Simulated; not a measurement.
Mc, configuration [Rn] 5f14 6d10 7s2 7p3 (a chosen configuration; the ground configuration is not known).

Method: Dirac Kohn-Sham, PW91, spin-unpolarised, spherical densities, point nucleus; open shells fill j = l - 1/2 first; computed with a radial shooting solver on a logarithmic mesh with Libxc functionals.

Energy parts (Ry):
part                        energy
total                 -102453.1980
kinetic                156684.2560
electron-nucleus      -293644.7501
Hartree                 36010.4451
exchange-correlation    -1503.1490

Orbitals (lengths in bohr, moments of r in powers of bohr; <r^-3> diverges for s and p1/2):
1s1/2: occ. 2; eigenvalue (Ry) -15303.30; <1/r> 209.4; <r^4> 5.047e-08
2s1/2: occ. 2; eigenvalue (Ry) -3154.455; <1/r> 56.59; <r^4> 5.931e-06
2p1/2: occ. 2; eigenvalue (Ry) -3054.368; <1/r> 56.01; <r^4> 3.090e-06
2p3/2: occ. 4; eigenvalue (Ry) -2116.358; <r^-3> 82200; <1/r> 29.68; <r^4> 0.00001039
3s1/2: occ. 2; eigenvalue (Ry) -849.7818; <1/r> 19.40; <r^4> 0.0002174
3p1/2: occ. 2; eigenvalue (Ry) -806.3169; <1/r> 19.15; <r^4> 0.0001764
3p3/2: occ. 4; eigenvalue (Ry) -578.1300; <r^-3> 22650; <1/r> 12.14; <r^4> 0.0004219
3d3/2: occ. 4; eigenvalue (Ry) -519.5004; <r^-3> 4111; <1/r> 12.04; <r^4> 0.0002521
3d5/2: occ. 6; eigenvalue (Ry) -482.3524; <r^-3> 2666; <1/r> 11.09; <r^4> 0.0003116
4s1/2: occ. 2; eigenvalue (Ry) -246.1596; <1/r> 8.134; <r^4> 0.004087
4p1/2: occ. 2; eigenvalue (Ry) -225.8101; <1/r> 7.964; <r^4> 0.003957
4p3/2: occ. 4; eigenvalue (Ry) -160.1999; <r^-3> 6726; <1/r> 5.595; <r^4> 0.008331
4d3/2: occ. 4; eigenvalue (Ry) -131.5077; <r^-3> 1201; <1/r> 5.427; <r^4> 0.007805
4d5/2: occ. 6; eigenvalue (Ry) -121.3632; <r^-3> 748.8; <1/r> 5.089; <r^4> 0.009267
4f5/2: occ. 6; eigenvalue (Ry) -83.78860; <r^-3> 205.5; <1/r> 4.880; <r^4> 0.007413
4f7/2: occ. 8; eigenvalue (Ry) -80.77782; <r^-3> 185.0; <1/r> 4.754; <r^4> 0.008026
5s1/2: occ. 2; eigenvalue (Ry) -65.78654; <1/r> 3.735; <r^4> 0.05811
5p1/2: occ. 2; eigenvalue (Ry) -56.79777; <1/r> 3.598; <r^4> 0.06356
5p3/2: occ. 4; eigenvalue (Ry) -37.64391; <r^-3> 1957; <1/r> 2.685; <r^4> 0.1317
5d3/2: occ. 4; eigenvalue (Ry) -25.42008; <r^-3> 318.8; <1/r> 2.486; <r^4> 0.1697
5d5/2: occ. 6; eigenvalue (Ry) -22.79463; <r^-3> 194.5; <1/r> 2.346; <r^4> 0.2027
6s1/2: occ. 2; eigenvalue (Ry) -12.87877; <1/r> 1.677; <r^4> 0.9399
6p1/2: occ. 2; eigenvalue (Ry) -9.57010; <1/r> 1.554; <r^4> 1.232
5f5/2: occ. 6; eigenvalue (Ry) -8.24890; <r^-3> 41.08; <1/r> 1.996; <r^4> 0.3896
5f7/2: occ. 8; eigenvalue (Ry) -7.66647; <r^-3> 36.35; <1/r> 1.944; <r^4> 0.4288
6p3/2: occ. 4; eigenvalue (Ry) -5.30141; <r^-3> 408.0; <1/r> 1.163; <r^4> 3.023
6d3/2: occ. 4; eigenvalue (Ry) -1.64726; <r^-3> 45.34; <1/r> 0.9144; <r^4> 8.787
6d5/2: occ. 6; eigenvalue (Ry) -1.28924; <r^-3> 25.73; <1/r> 0.8461; <r^4> 12.10
7s1/2: occ. 2; eigenvalue (Ry) -1.25889; <1/r> 0.6317; <r^4> 35.24
7p1/2: occ. 2; eigenvalue (Ry) -0.54616; <1/r> 0.5066; <r^4> 93.74
7p3/2: occ. 1; eigenvalue (Ry) -0.18905; <r^-3> 25.27; <1/r> 0.3290; <r^4> 573.8

The highest occupied level is 7p3/2 at -2.572 eV. Summed over all electrons, <r^2> = 92.19 bohr^2, which gives a Langevin (diamagnetic) susceptibility term of -73 x 10^-6 cm^3/mol.

Cost: the calculation behind this needed 0.33 s of wall time on one thread (processor not recorded).
